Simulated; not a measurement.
Polarisability of the francium ion Fr7+, [Hg], at imaginary frequency. Method: non-relativistic Kohn-Sham, exchange-only LDA, spin-polarised, spherical densities, point nucleus; relativity is left out, which matters for an element this heavy; computed with a radial shooting solver on a logarithmic mesh with Libxc functionals. Response by self-consistent Sternheimer equations with the Hartree and adiabatic exchange-only LDA kernel.

w (hartree)  alpha1(iw) (bohr^3)  alpha2(iw) (bohr^5)
0.00266                    5.729                10.19
0.0143                     5.727                10.19
0.0360                     5.712                10.18
0.0697                     5.667                10.16
0.118                      5.556                10.11
0.186                      5.323                10.00
0.280                      4.902                9.771
0.413                      4.252                9.325
0.605                      3.430                8.517
0.892                      2.590                7.197
1.35                       1.873                5.381
2.12                       1.289                3.431
3.59                      0.7680                1.827
6.94                      0.3315               0.7360
17.5                     0.08668               0.1575

Static values: alpha1 = 5.729 bohr^3 (0.8490 angstrom^3; uncoupled 11.09), alpha2 = 10.19 bohr^5, alpha3 = 40.46 bohr^7. C6 = 22.24, C8 = 250.7, triple-dipole C9 = 82.59 atomic units. One-pole (London) frequency 4 C6 / (3 alpha1^2) = 0.903 hartree, against 3.364 for minus the highest occupied eigenvalue. The dipole shielding factor is 0.919, as the force sum rule N/Z = 0.920 demands.

Timing: the run behind this took 3 s (wall time) on one thread (processor not recorded).
